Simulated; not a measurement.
Reaction (substitution at a C–S bond): `NC[S][AlH2]` + `CBS` → `CBSCN` + `[AlH2][SH]`

Calculated with an electronic-structure code (gas phase, PBE0-D4/def2-TZVP geometries, no zero-point term in ΔE). CBS: MP2 limit from def2 TZ/QZ plus the TZ coupled-cluster correction, frozen cores. This one scheme is used for every species. Functionals use def2-TZVPP. Each species was taken in one conformer, which may not be the lowest.

| level | ΔE (kcal/mol) |
| --- | --- |
| ωB97M-V | -5.7 |
| PBE | -6.1 |
| HF/def2-QZVPP | -5.1 |
| SCS-MP2/def2-QZVPP | -5.5 |

Task: What does CCSD(T)/CBS give? (Best estimate.)

Result: the program gave: -5.5 kcal/mol. The listed levels differ from it by -0.2, -0.6, 0.4, 0.0 kcal/mol.

Largest T1 diagnostic among the species: 0.013.

CCSD(T)/CBS has its own doubt, a few kJ/mol and more with outer-core shells, so smaller differences from it don't rank the levels.

Wall times of runs on species here: CCSD(T)/def2-TZVPP single point (4 runs), 5.5 s to 3.7 min each. They ran on 2 to 4 threads of Arm Neoverse V2 or Intel Xeon 6975P-C (where recorded). Some shared hosts; development build.
